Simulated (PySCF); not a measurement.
A PySCF script (with the pyscf-properties extension) for the NMR shieldings of `C1=C[C@](F)(Br)CC1`, C5H6BrF, on a GFN2-xTB geometry:

```python
import basis_set_exchange as bse
import numpy as np
from pyscf import gto, dft
from pyscf.prop import nmr

atoms = """
F     1.676719   -1.158090    1.224844
C     1.023472   -0.517850    0.221638
Br    2.164963   -0.816004   -1.406725
C     0.861458    0.946000    0.438514
C    -0.359870    1.332780    0.100712
C    -1.209877    0.194998   -0.373970
C    -0.392514   -1.047423    0.007021
H     1.677972    1.552199    0.785043
H    -0.730746    2.341727    0.131712
H    -1.345444    0.262372   -1.456512
H    -2.198176    0.200505    0.085668
H    -0.732760   -1.452062    0.962799
H    -0.439585   -1.838666   -0.738471
"""
names = dict.fromkeys(["F", "C", "Br", "H"], "pcSseg-1")
basis = {el: gto.basis.parse(bse.get_basis(n, elements=[el], fmt="nwchem")) for el, n in names.items()}
mol = gto.M(atom=atoms, basis=basis, charge=0, verbose=0)
mf = dft.RKS(mol, xc="PBE0")
mf.grids.level = 2
mf.grids.alignment = dft.numint.BLKSIZE   # the property module wants whole blocks of grid points
mf.conv_tol = 1e-9
mf.kernel()

calc = nmr.RKS(mf)   # GIAO
C = mf.mo_coeff
Co = C[:, mf.mo_occ > 0]
resp = mf.gen_response(singlet=True, hermi=2)
def vind(x):   # induced exchange potential for any number of trial vectors
    d = np.einsum("pi,xij,qj->xpq", C, 2 * x.reshape(-1, C.shape[1], Co.shape[1]), Co, optimize=True)
    return np.einsum("xpq,pi,qj->xij", resp(d - d.transpose(0, 2, 1)), C, Co, optimize=True).ravel()
mo1, _ = nmr.rhf.solve_mo1(calc, with_cphf=vind)
sigma = calc.kernel(mo1)
for i, s in enumerate(sigma):   # ppm
    w = np.linalg.eigvalsh((s + s.T) / 2)
    print("%2d %-2s iso %8.1f  s11 %8.1f  s22 %8.1f  s33 %8.1f" % (i, mol.atom_pure_symbol(i), w.mean(), *w))
```

**Question.** What are the results?

**Answer.** 
```
 0 F  iso    272.0  s11    184.3  s22    268.6  s33    363.1
 1 C  iso     50.7  s11     32.3  s22     48.0  s33     71.8
 2 Br iso   1738.8  s11    970.8  s22   1331.6  s33   2913.9
 3 C  iso     43.0  s11    -62.8  s22     58.7  s33    133.1
 4 C  iso     42.9  s11    -63.7  s22     42.1  s33    150.2
 5 C  iso    152.7  s11    135.4  s22    151.5  s33    171.1
 6 C  iso    140.4  s11    122.5  s22    126.9  s33    171.9
 7 H  iso     25.3  s11     23.9  s22     24.7  s33     27.2
 8 H  iso     25.5  s11     24.1  s22     25.7  s33     26.7
 9 H  iso     28.9  s11     25.0  s22     27.2  s33     34.5
10 H  iso     29.2  s11     24.5  s22     26.7  s33     36.2
11 H  iso     29.1  s11     24.3  s22     28.0  s33     35.0
12 H  iso     28.7  s11     24.5  s22     29.3  s33     32.5
```

These numbers come from an equivalent density-fitted implementation of the same equations, which agrees with the script to about 0.01 ppm for H and up to a few tenths of a ppm for heavy atoms, so last digits may differ.

Relativistic effects, spin–orbit coupling among them, are left out; they matter for Br and for the light atoms bonded to it.

Size and cost of the density-fitted run: 173 basis functions, 36 s wall time on 1 thread of an Intel Xeon Platinum 8175M, shared host; peak memory 0.82 GiB.
